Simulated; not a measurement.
Born–Oppenheimer molecular dynamics of ClGe₃H₇ (11 atoms, charge 0, multiplicity 1). It starts at the highest image of a converged band, a first-order saddle point between two minima.

Method: RKS PBE/def2-SVP.

| Item | Value |
| --- | --- |
| ensemble | NVE (velocity Verlet) |
| time step | 0.5 fs |
| steps asked | 200 |
| starting velocities drawn for | 300 K |
| seed | 4009 |

First frame:

```xyz
11
Properties=species:S:1:pos:R:3
Ge -0.641 -0.356 0.544
H 0.462 -0.590 1.653
Ge 2.006 0.270 0.229
H 2.843 -0.935 0.738
H 2.265 0.451 -1.293
H 2.444 1.551 1.003
Ge -0.727 1.865 -0.544
H -2.197 1.999 -1.025
H -0.456 2.911 0.569
H 0.223 2.074 -1.752
Cl -0.306 -1.950 -0.980
```

What does the run give?

The run went to its last step.

```
steps done                                               : 200
time covered                                             : 100 fs
mean temperature over the second half                    : 348 K
spread of the potential energy over the second half      : 8.9 meV per atom
mean potential energy of the second half above the start : -5.0 meV per atom
```

The conserved energy stayed within 0.17 meV per atom of its start (net change 0.073 meV per atom), so the integration is sound. A run of 0.1 ps of so small a system gives no equilibrium averages. The orbitals stay closed-shell, which can raise the energy where a bond breaks towards radicals; this wasn't checked here.

What happens to the structure?

Between its relaxed ends the band would form H2–Ge3 and break Ge1–H2, Ge1–Ge3. These pairs go: H2–Ge3 2.27 → 1.64 Å, Ge1–H2 1.58 → 1.99 Å, Ge1–Ge3 2.74 → 3.26 Å. In the last frame they stand as after the step (other bonds may differ from the relaxed reactants and products). These pairs come and go: their bonding changes 5 times, last at 89 of 100 fs, so the outcome isn't settled. It ends as ClGe2H3 + GeH4. Pairs count as bonded within 1.25 times the sum of covalent radii (0.12 Å more for H–H). The details hang on the random start.

How do temperature and energy run in time?


```csv
time (fs),T (K),potential energy less start (eV),conserved less start (meV/atom)
0,300,0.000,0.00
3,168,0.155,0.11
6,124,0.206,0.11
9,177,0.143,0.02
12,55,0.287,0.15
15,168,0.154,0.04
18,196,0.121,0.05
21,104,0.230,0.13
24,184,0.135,0.05
27,135,0.193,0.06
30,78,0.259,0.13
33,224,0.089,0.01
36,162,0.162,0.12
39,233,0.079,0.09
42,340,-0.046,0.01
45,216,0.099,0.13
48,258,0.049,0.03
51,203,0.114,0.09
54,194,0.124,0.12
57,348,-0.055,0.03
60,301,0.000,0.07
63,275,0.030,0.09
66,331,-0.036,0.03
69,237,0.075,0.12
72,313,-0.015,0.08
75,391,-0.105,0.04
78,379,-0.091,0.11
81,474,-0.202,0.01
84,367,-0.077,0.11
87,363,-0.072,0.10
90,458,-0.184,0.02
93,375,-0.086,0.11
96,435,-0.157,0.06
99,474,-0.202,0.04
```

The run took 5.8 min on 4 threads of Arm Neoverse V2 (shared host), peak memory 0.25 GiB.
